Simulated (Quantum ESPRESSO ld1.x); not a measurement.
Question: These are the eigenvalues of the occupied orbitals of an atom or ion with whole-number occupations (eV). All-electron calculation, Dirac Kohn-Sham, revPBE, spin-unpolarised, spherical densities, point nucleus. Program: ld1.x of Quantum ESPRESSO 7.5.

| orbital | eigenvalue |
|---|---|
| 1s1/2 | -106929 |
| 2s1/2 | -19746.6 |
| 2p1/2 | -19016.1 |
| 2p3/2 | -15764.8 |
| 3s1/2 | -4949.24 |
| 3p1/2 | -4618.78 |
| 3p3/2 | -3876.32 |
| 3d3/2 | -3349.01 |
| 3d5/2 | -3195.93 |
| 4s1/2 | -1255.81 |
| 4p1/2 | -1108.71 |
| 4p3/2 | -918.523 |
| 4d3/2 | -683.041 |
| 4d5/2 | -647.801 |
| 4f5/2 | -339.264 |
| 4f7/2 | -330.387 |
| 5s1/2 | -296.335 |
| 5p1/2 | -241.054 |
| 5p3/2 | -198.381 |
| 5d3/2 | -117.937 |
| 5d5/2 | -111.737 |
| 6s1/2 | -73.6761 |
| 6p1/2 | -57.7548 |
| 6p3/2 | -50.2369 |

Which element is it, and in what charge state? The configuration may be excited. Open shells, if any, fill j = l - 1/2 first.

Answer: Z = 89, actinium, charge +4: Ac4+ in [Hg] 6p5. The list shows which subshells hold electrons but not how many an open one holds; the 1s level, -3929.6 hartree, gives Z - s = 88.7 by -(Z - s)^2/2, which with screening and relativity narrows Z to a few neighbours, and the depths of the outer levels then fix element, charge and occupations together.

The calculation behind this took 0.94 s of wall time on one thread (processor not recorded).
